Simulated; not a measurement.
Task: Successive ionisation energies (eV) of one element, from differences of total energies of ions in their ground configurations, starting at charge 1: 19.419, 26.973, 37.507, 51.410, 64.408, 78.012, 92.154, 156.94, 181.46, 206.79, 232.89, 259.73. Method: Dirac Kohn-Sham, PBE, spin-unpolarised, spherical densities, finite nucleus; open shells fill j = l - 1/2 first; Fermi nuclear charge, rms radius 5.97 fm (estimated from 0.836 A^(1/3) + 0.57 fm); computed with a radial shooting solver on a logarithmic mesh with Libxc functionals. Which element is it?

Result: Hassium (Z = 108). The first species listed is Hs+ in [Rn] 5f14 6d5 7s2, the last Hs12+ in [Rn] 5f10.

Timing: 13 timed runs behind this took 0.18 to 2.9 s of wall time each (median 0.19 s), on one thread (processor not recorded).
